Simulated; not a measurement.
Values are calculated unless marked as measured or tabulated.
Ionisation of Cm+, [Rn] 5f7 7s2, to Cm2+, [Rn] 5f8, under several functionals. Scalar-relativistic Kohn-Sham, spin-unpolarised, spherical densities, point nucleus; a radial shooting solver on a logarithmic mesh with Libxc functionals.

| functional | E(Cm+) (hartree) | Exc (hartree) | IE (eV) | -e(HOMO) (eV) | <r> HOMO (bohr) | IE error (eV) |
|---|---|---|---|---|---|---|
| exchange-only LDA | -31199.9445 | -484.3299 | 9.757 | 9.774 | 3.501 | -2.643 |
| revPBE | -31226.0614 | -510.3693 | 9.630 | 10.423 | 3.481 | -2.770 |
| B86b exchange with PBE correlation | -31227.3483 | -511.6335 | 9.855 | 10.542 | 3.469 | -2.545 |
| LDA (Slater exchange, Perdew-Wang correlation) | -31210.1784 | -494.6525 | 10.175 | 10.775 | 3.445 | -2.225 |
| Wu-Cohen GGA | -31223.6382 | -507.9422 | 9.705 | 10.572 | 3.450 | -2.695 |
| RPBE | -31226.2871 | -510.5963 | 9.664 | 10.396 | 3.490 | -2.736 |

NIST Atomic Spectra Database: 12.4 eV (semi-empirical). Closest: LDA (Slater exchange, Perdew-Wang correlation). The Delta-SCF values span 0.55 eV, the total energies 27.40 hartree. The highest occupied level is 7s. Spin polarisation and multiplet splitting are left out, so open shells lie too high by an amount that depends on their filling. Spin-orbit splitting is averaged out at the scalar-relativistic level.

Beside tabulated values, note that spin-unpolarised runs miss the spin-polarisation part of the exchange energy of open shells, and scalar-relativistic runs lack spin-orbit coupling.

Cost: 12 timed runs behind this needed 0.21 to 0.23 s of wall time each (median 0.21 s), on one thread (processor not recorded).
